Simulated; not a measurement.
Calculated with an electronic-structure code (gas phase, PBE0-D4/def2-TZVP geometries, no zero-point term in ΔE). CCSD(T)/CBS is the MP2 limit (def2-TZVPP, def2-QZVPP) plus CCSD(T) − MP2 in def2-TZVPP, frozen cores. DFT in def2-TZVPP. B3LYP here is the variant with VWN-RPA as its local correlation; programs differ in this. For Ge outer-core shells are correlated without core-valence functions, which leaves a few kJ/mol of doubt a bond. Scalar relativity is left out up to krypton. One conformer a species, not always the lowest.

Consider the formal exchange of groups at a Ge–C bond: `F[CH](F)[GeH2][SiH3]` + `F[C@H]1O[C@@H]1Cl` → `[SiH3][GeH2][Cl]` + `FC(F)[C@H]1O[C@H]1F`.

| level | ΔE (kJ/mol) | difference from CCSD(T)/CBS |
| --- | --- | --- |
| PBE-D4 | -130.3 | 15.8 |
| r2SCAN-D4 | -142.2 | 3.9 |
| PBE0-D4 | -143.7 | 2.4 |
| B3LYP-D4 | -142.0 | 4.1 |
| ωB97X-V | -146.4 | -0.3 |
| ωB97M-V | -146.3 | -0.2 |
| B2PLYP | -145.7 | 0.4 |
| PBE | -130.5 | 15.6 |
| r2SCAN | -142.3 | 3.8 |
| PBE0 | -143.8 | 2.3 |
| B3LYP | -142.4 | 3.7 |
| HF/def2-TZVPP | -175.2 | -29.1 |
| MP2/def2-TZVPP | -148.4 | -2.3 |
| SCS-MP2/def2-TZVPP | -149.4 | -3.3 |
| CCSD/def2-TZVPP | -150.9 | -4.8 |
| CCSD(T)/def2-TZVPP | -146.5 | -0.4 |
| HF/def2-QZVPP | -175.7 | -29.6 |
| MP2/def2-QZVPP | -148.4 | -2.3 |
| SCS-MP2/def2-QZVPP | -149.8 | -3.7 |
| HF/CBS(def2) | -175.8 | -29.7 |
| MP2/CBS(def2) | -148.0 | -1.9 |
| CCSD/CBS(def2) | -150.6 | -4.5 |
| CCSD(T)/CBS | -146.1 | 0 |

Largest T1 diagnostic among the species: 0.012.

In def2-TZVPP, CCSD(T) changes the Hartree–Fock value by +28.7 kJ/mol (the triples alone add +4.5 kJ/mol) and MP2 changes it by +26.7 kJ/mol. From PBE to PBE0 (25 % exact exchange), in def2-TZVPP and without D4, ΔE moves by −13.4 kJ/mol.

CCSD(T)/CBS has its own doubt, a few kJ/mol and more with outer-core shells, so smaller differences from it don't rank the levels.

Wall times of runs on species here (7 to 11 atoms): PBE-D4/def2-TZVPP single point (4 runs), 1.9 to 5.5 s each on 2 to 4 threads; B3LYP-D4/def2-TZVPP single point (4 runs), 3.3 to 11 s each on 2 to 4 threads; MP2/def2-QZVPP single point (4 runs), 3.2 to 39 s each on 2 to 4 threads, plus one NVIDIA H100 GPU for one of the runs; PBE0-D4/def2-TZVP vibrational analysis (3 runs), 95 s to 3.4 min each on 2 to 4 threads. They ran on AMD EPYC 7R13 or Intel Xeon Platinum 8375C (where recorded). Some hosts and some GPUs were shared, and the program was a development build.
